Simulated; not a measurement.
Reactions of CH₆AlBOS, SMILES `B[O][AlH][CH2]S`.

Program: an electronic-structure code. Geometries: PBE0-D4/def2-TZVP. ΔE: electronic, gas phase. CCSD(T)/CBS is the MP2 limit (def2-TZVPP, def2-QZVPP) plus CCSD(T) − MP2 in def2-TZVPP, frozen cores. This one scheme is used for every species. Elements past krypton have def2 core potentials. For Sn outer-core shells are correlated without core-valence functions, which leaves a few kJ/mol of doubt a bond. One conformer a species, not always the lowest.

Task: Order these by ΔE at CCSD(T)/CBS, lowest first. (Estimate.)
A. `B[O][AlH][CH2]S` + `NCCN` → `BNCCN` + `[OH][AlH][CH2]S`
B. `B[O][AlH][CH2]S` + `B1O[SiH2]1` → `B[SiH]1BO1` + `[OH][AlH][CH2]S`
C. `B[O][AlH][CH2]S` + BH₃ → `B[O][AlH][BH2]` + CH₃SH
D. `B[O][AlH][CH2]S` + `CBOC` → `B[O][AlH][CH3]` + `COBCS`
E. `B[O][AlH][CH2]S` + H–F → `[F][AlH][CH2]S` + `BO`
F. `B[O][AlH][CH2]S` + H₂ → `B[O][AlH][CH3]` + H₂S
G. `B[O][AlH][CH2]S` + `[CH3][SnH3]` → `[BH2][SnH2][CH3]` + `[OH][AlH][CH2]S`
H. `B[O][AlH][CH2]S` + NH₃ → `B[O][AlH][NH2]` + CH₃SH

Result: H (-94.9 kJ/mol), F (-78.8 kJ/mol), E (-45.4 kJ/mol), A (-23.6 kJ/mol), D (-5.5 kJ/mol), C (+26.7 kJ/mol), B (+142.8 kJ/mol), G (+150.9 kJ/mol).

Largest T1 diagnostic: 0.021, for `B[SiH]1BO1`.

Wall-clock times of runs on species here (2 to 14 atoms): PBE0-D4/def2-TZVPP single point (21 runs), 0.05 to 4.1 s each; PBE0-D4/def2-TZVP vibrational analysis (18 runs), 0.15 s to 2.5 min each. They ran on 2 to 4 threads of various AMD EPYC, Arm Neoverse and Intel Xeon processors (where recorded). Some hosts were shared, so the times are rough. The program was a development build.
